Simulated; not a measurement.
Program: an electronic-structure code.

Input:

```yaml
crystal:
  periodic: [false, false, false]
  atoms:
    - { symbol: Al, position_ang: [0.079304, 0.012057, 0.134522] }
    - { symbol: H, position_ang: [-0.017177, 0.728065, 1.547055] }
    - { symbol: F, position_ang: [1.436457, 0.236078, -0.789482] }
    - { symbol: F, position_ang: [-1.332997, -0.29583, -0.712472] }
    - { symbol: O, position_ang: [0.137665, -1.909881, 0.674434] }
    - { symbol: H, position_ang: [-0.663142, -2.253664, 0.240927] }
    - { symbol: H, position_ang: [0.031189, -2.041925, 1.629016] }
magnetization:
  spin_polarized: true
  initial_magnetization: 1
basis:
  gaussian: { orbitals: "6-31G*" }
hamiltonian:
  xc: pbe0
neb:
  order_check: false
  images: 7
  f_tol: 0.03
  max_iterations: 8
  spring: 20.0
  final_atoms:
    - { symbol: Al, position_ang: [0.03872848, -0.59508528, -0.24633387] }
    - { symbol: H, position_ang: [0.06795484, 0.23903119, 1.86700256] }
    - { symbol: F, position_ang: [1.39545871, 0.29720058, -0.49253865] }
    - { symbol: F, position_ang: [-1.42105607, 0.0949074, -0.57328457] }
    - { symbol: O, position_ang: [0.17682994, -2.24869768, 0.1107486] }
    - { symbol: H, position_ang: [-0.60341263, -2.81049419, 0.08952791] }
    - { symbol: H, position_ang: [0.01679572, -0.50196202, 1.96887801] }
  initial_path:
    images:
      - { positions_ang: [[0.079304, 0.012057, 0.134522], [-0.017177, 0.728065, 1.547055], [1.436457, 0.236078, -0.789482], [-1.332997, -0.29583, -0.712472], [0.137665, -1.909881, 0.674434], [-0.663142, -2.253664, 0.240927], [0.031189, -2.041925, 1.629016]] }
      - { positions_ang: [[0.05613207, 0.00941896, 0.10131], [-0.01284616, 0.54526402, 1.63819636], [1.43833305, 0.18287828, -0.80551665], [-1.37042283, -0.22591263, -0.7426], [0.12942113, -1.92509426, 0.66881568], [-0.60689286, -2.33053388, 0.19023359], [0.03757459, -1.78112049, 1.67356103]] }
      - { positions_ang: [[0.03296014, 0.00678093, 0.06809799], [-0.00851533, 0.36246304, 1.72933771], [1.44020911, 0.12967857, -0.8215513], [-1.40784865, -0.15599526, -0.77272801], [0.12117726, -1.94030753, 0.66319736], [-0.55064371, -2.40740376, 0.13954019], [0.04396018, -1.52031598, 1.71810606]] }
      - { positions_ang: [[0.00978821, 0.00414289, 0.03488599], [-0.00418449, 0.17966205, 1.82047907], [1.44208516, 0.07647885, -0.83758595], [-1.44527448, -0.0860779, -0.80285601], [0.11293339, -1.95552079, 0.65757904], [-0.49439457, -2.48427363, 0.08884678], [0.05034577, -1.25951148, 1.7626511]] }
      - { positions_ang: [[-0.01338373, 0.00150485, 0.00167399], [0.00014634, -0.00313893, 1.91162042], [1.44396122, 0.02327913, -0.85362061], [-1.4827003, -0.01616053, -0.83298402], [0.10468952, -1.97073405, 0.65196071], [-0.43814542, -2.56114351, 0.03815337], [0.05673136, -0.99870697, 1.80719613]] }
      - { positions_ang: [[-0.00035567, -0.14764268, -0.06032798], [0.01709847, 0.0574036, 1.90046596], [1.43183559, 0.0917595, -0.76335012], [-1.46728924, 0.01160645, -0.76805916], [0.12272463, -2.04022496, 0.51665769], [-0.47946222, -2.62348118, 0.05099701], [0.04674745, -0.87452073, 1.8476166]] }
      - { positions_ang: [[0.01267238, -0.29679021, -0.12232994], [0.03405059, 0.11794613, 1.88931149], [1.41970996, 0.16023986, -0.67307963], [-1.45187818, 0.03937343, -0.70313429], [0.14075973, -2.10971586, 0.38135466], [-0.52077902, -2.68581885, 0.06384064], [0.03676354, -0.7503345, 1.88803707]] }
      - { positions_ang: [[0.02570043, -0.44593775, -0.1843319], [0.05100272, 0.17848866, 1.87815703], [1.40758433, 0.22872022, -0.58280914], [-1.43646712, 0.06714042, -0.63820943], [0.15879483, -2.17920677, 0.24605163], [-0.56209582, -2.74815652, 0.07668428], [0.02677963, -0.62614826, 1.92845754]] }
      - { positions_ang: [[0.03872848, -0.59508528, -0.24633387], [0.06795484, 0.23903119, 1.86700256], [1.39545871, 0.29720058, -0.49253865], [-1.42105607, 0.0949074, -0.57328457], [0.17682994, -2.24869768, 0.1107486], [-0.60341263, -2.81049419, 0.08952791], [0.01679572, -0.50196202, 1.96887801]] }
```

Command:

```bash
$ dft run input.yaml --threads 1 --pin off --max-ram 2048MiB --backend cpu --events-out ev --progress --plain --runs-dir out
```

Task: Does this input run?

Result: The program refused the input.

```
Error: a molecule whose nuclei and cores have a total charge of 42 cannot have a net charge of 0 together with 1 unpaired electrons
```

The PBE0/6-31G* path search behind this (7 atoms in its input) lasted 0.03 s of wall time on one thread of Arm Neoverse V1. The host was shared with other jobs. The program was a development build.
